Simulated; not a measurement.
Cost and result up the ladder for WCp(SnMe3)(CO)3 (C11H14O3SnW) (30 atoms). The state is a singlet with charge 0. Geometry: PBE-D4/def2-SVP.

```tsv
atom	x (Å)	y (Å)	z (Å)
W1	0.948	-1.011	-0.208
C2	1.621	1.149	-1.020
C3	1.578	0.244	-2.132
C4	2.557	-0.777	-1.913
C5	3.206	-0.503	-0.654
C6	2.627	0.686	-0.108
H7	1.027	2.064	-0.910
H8	0.918	0.331	-3.004
H9	2.791	-1.603	-2.594
H10	4.020	-1.085	-0.208
H11	2.906	1.166	0.838
Sn12	-1.390	0.521	0.548
C13	-2.904	-0.656	1.565
C14	-0.742	2.142	1.865
C15	-2.239	1.365	-1.281
H16	-3.770	-0.017	1.823
H17	-2.478	-1.085	2.491
H18	-3.240	-1.477	0.903
H19	-0.250	1.713	2.758
H20	-0.033	2.815	1.346
H21	-1.626	2.730	2.184
H22	-1.508	2.025	-1.787
H23	-2.522	0.543	-1.966
H24	-3.142	1.956	-1.029
C25	0.633	-1.097	1.751
O26	0.528	-1.117	2.921
C27	1.294	-2.943	0.101
O28	1.533	-4.075	0.264
C29	-0.702	-1.780	-0.999
O30	-1.640	-2.226	-1.546
```

The program on 2 threads of AMD EPYC 7R13 on a shared host and a share (18 GiB) of an NVIDIA H100 80GB HBM3. Times are rough, and most runs start from the orbitals of an earlier one. ωB97X-V/def2-TZVP serves as the yardstick here, not as an exact answer. Binding counts from free atoms at the same level (W quintet, C triplet, H doublet, Sn triplet, O triplet; other spins of the atoms weren't run), without zero-point energy.

In the def2 sets Sn, W take a core potential; there is no spin–orbit coupling. Correlated methods freeze 18 core orbitals; core or outer-core shells of W, Sn are correlated, in sets that lack core-valence functions. Single mean-field runs in def2-TZVP are fitted with def2-universal-jkfit.

| level | functions | wall time | binding energy per atom (eV) | difference from ωB97X-V/def2-TZVP (eV) |
| --- | --- | --- | --- | --- |
| BHLYP-D4/def2-TZVP | 608 | 4 s | 4.49 | -0.22 |
| MP2/def2-TZVP | 608 | 6 s | 4.77 | 0.07 |
| CAM-B3LYP-D4/def2-TZVP | 608 | 6 s | 4.68 | -0.02 |
| ωB97X-V/def2-TZVP | 608 | 10 s | 4.70 | 0.00 |
